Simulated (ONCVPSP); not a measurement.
Ac: excitation energies, all-electron against ONCV

| Item | Value |
| --- | --- |
| Element | Ac (Z = 89) |
| Generator | ONCVPSP 4.0.1 |
| Type | optimised norm-conserving Vanderbilt (ONCV) |
| Functional | PBE |
| Relativity | scalar-relativistic |
| Frozen core | [Xe] 4f14 5d10 |
| Valence charge | 11 |
| Reference configuration | 6s2 6p6 6d1 7s1 (charge +1) |
| Partial waves | 6s+7s: rc 3.05 bohr, ncon 4, nbas 7, qcut 3.1 1/bohr, 2 projectors; 6p: rc 2.30 bohr, ncon 4, nbas 8, qcut 2.9 1/bohr, 2 projectors, debl 3.1 Ha; 6d: rc 3.45 bohr, ncon 4, nbas 9, qcut 3.8 1/bohr, 2 projectors, debl 3.7 Ha; f scattering state at 0.04 Ha: rc 2.75 bohr, ncon 5, nbas 8, qcut 4.6 1/bohr, 2 projectors, debl 2.9 Ha |
| Local potential | polynomial inside 1.70 bohr (lpopt 3, dvloc0 0 Ha) |
| Core correction | none |

In the f channel the program set the typed energies aside and used -0.206, 2.694 Ha.

Energies are relative to the spin-unpolarised reference configuration 6s2 6p6 6d1 7s1; without spin polarisation the order of configurations can differ from experiment.

Question: Give the all-electron excitation energy and the error of the potential for: 6s2 6p6 6d1 7s2; 6s2 6p6 6d1 7s0; 6s2 6p6 6d0 7s0; 6s2 6p6 6d2 7s1.

Answer:

```csv
valence configuration,charge,ΔE all-electron (eV),error AE − PS (meV)
6s2 6p6 6d1 7s2,0,-6.260,+0.6
6s2 6p6 6d1 7s0,+2,11.250,-5.1
6s2 6p6 6d0 7s0,+3,28.330,0.0
6s2 6p6 6d2 7s1,0,-4.514,-3.3
```

Note: no bound ghost flagged; GHOST(+) flagged for s at 20.7 eV, p at 129.3 eV.

The ONCVPSP run behind this took 6 s of wall time on one thread (processor not recorded).
